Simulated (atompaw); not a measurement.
Logarithmic derivatives: gallium, PAW (atompaw)

```
Element                 : Ga (Z = 31)
Generator               : atompaw 4.2.0.5
Type                    : PAW
Functional              : PBEsol
Relativity              : scalar-relativistic
Frozen core             : [Ne] 3s2
Valence charge          : 19
Reference configuration : 3p6 3d10 4s2 4p0 (charge +1)
Partial waves           : 4s (bound): rc 2.15 bohr; 4s channel at 1.9 Ry: rc 2.15 bohr; 3p (bound): rc 0.90 bohr; 4p (bound, empty): rc 2.15 bohr; 3d (bound): rc 0.75 bohr; 3d channel at -1.5 Ry: rc 0.75 bohr
Local potential         : troulliermartins scheme with l = 3 at 1 Ry, radius 1.85 bohr
Core correction         : smooth core density matched at 1.40 bohr
Augmentation charge     : besselshape compensation charge, radius 1.70 bohr; PAW radius 2.15 bohr; waves and projectors: custom rrkj vanderbiltortho
```

The phase is arctan(r·u′/u) with u = r·R(r), unwrapped; energies in Ry, scanned from -10 to 5 Ry. A pole is an energy at which the radial function vanishes at the test radius. The pseudo phase is shifted by a multiple of π to meet the all-electron one at the reference energy, and phase errors are pseudo minus all-electron; the curves can meet again beyond the range given. Levels narrower than the energy grid can be missing from the lists of poles. n/a: not evaluated, since a narrow level or a reset projector energy made the automatic matching unsafe.

```csv
channel,radius (bohr),reference energy (Ry),"poles, all-electron","poles, pseudo",unbroken range about the reference energy with phases within 0.05 rad,phase error 1 Ry above the reference energy (rad)
s,2.16,-1.20,1.18,"1.18, 4.12",below 3.8,-0.000
p,2.16,-0.67,2.56,2.32,n/a,n/a
d,2.16,-2.02,"-1.91, 4.94",-1.91,the whole range,+0.000
```

Phases in the d channel:

| E (Ry) | all-electron | pseudo |
| --- | --- | --- |
| -10.00 | 1.421 | 1.421 |
| -9.76 | 1.419 | 1.419 |
| -9.52 | 1.417 | 1.417 |
| -9.28 | 1.415 | 1.415 |
| -9.04 | 1.413 | 1.413 |
| -8.80 | 1.411 | 1.411 |
| -8.56 | 1.409 | 1.409 |
| -8.32 | 1.406 | 1.406 |
| -8.08 | 1.403 | 1.403 |
| -7.84 | 1.401 | 1.401 |
| -7.60 | 1.398 | 1.398 |
| -7.36 | 1.395 | 1.395 |
| -7.12 | 1.392 | 1.392 |
| -6.88 | 1.389 | 1.389 |
| -6.64 | 1.385 | 1.385 |
| -6.40 | 1.381 | 1.381 |
| -6.16 | 1.377 | 1.377 |
| -5.92 | 1.373 | 1.373 |
| -5.68 | 1.369 | 1.369 |
| -5.44 | 1.363 | 1.364 |
| -5.20 | 1.358 | 1.358 |
| -4.96 | 1.352 | 1.352 |
| -4.72 | 1.346 | 1.346 |
| -4.48 | 1.339 | 1.339 |
| -4.24 | 1.331 | 1.331 |
| -4.00 | 1.322 | 1.322 |
| -3.76 | 1.312 | 1.312 |
| -3.52 | 1.300 | 1.300 |
| -3.28 | 1.285 | 1.285 |
| -3.04 | 1.265 | 1.265 |
| -2.80 | 1.237 | 1.237 |
| -2.56 | 1.189 | 1.189 |
| -2.32 | 1.063 | 1.063 |
| -2.08 | -0.454 | -0.453 |
| -1.84 | -1.663 | -1.663 |
| -1.60 | -1.783 | -1.783 |
| -1.36 | -1.837 | -1.837 |
| -1.12 | -1.877 | -1.877 |
| -0.88 | -1.914 | -1.914 |
| -0.64 | -1.953 | -1.953 |
| -0.40 | -1.997 | -1.997 |
| -0.16 | -2.049 | -2.049 |
| 0.08 | -2.115 | -2.115 |
| 0.32 | -2.202 | -2.201 |
| 0.56 | -2.321 | -2.320 |
| 0.80 | -2.489 | -2.487 |
| 1.04 | -2.733 | -2.730 |
| 1.28 | -3.066 | -3.060 |
| 1.52 | -3.445 | -3.437 |
| 1.76 | -3.780 | -3.772 |
| 2.00 | -4.026 | -4.020 |
| 2.24 | -4.197 | -4.191 |
| 2.48 | -4.316 | -4.311 |
| 2.72 | -4.402 | -4.398 |
| 2.96 | -4.468 | -4.463 |
| 3.20 | -4.519 | -4.515 |
| 3.44 | -4.560 | -4.556 |
| 3.68 | -4.594 | -4.590 |
| 3.92 | -4.622 | -4.619 |
| 4.16 | -4.647 | -4.644 |
| 4.40 | -4.670 | -4.665 |
| 4.64 | -4.690 | -4.685 |
| 4.88 | -4.708 | -4.704 |

Cost: the atompaw run behind this took 4.8 s of wall time on one thread (processor not recorded).
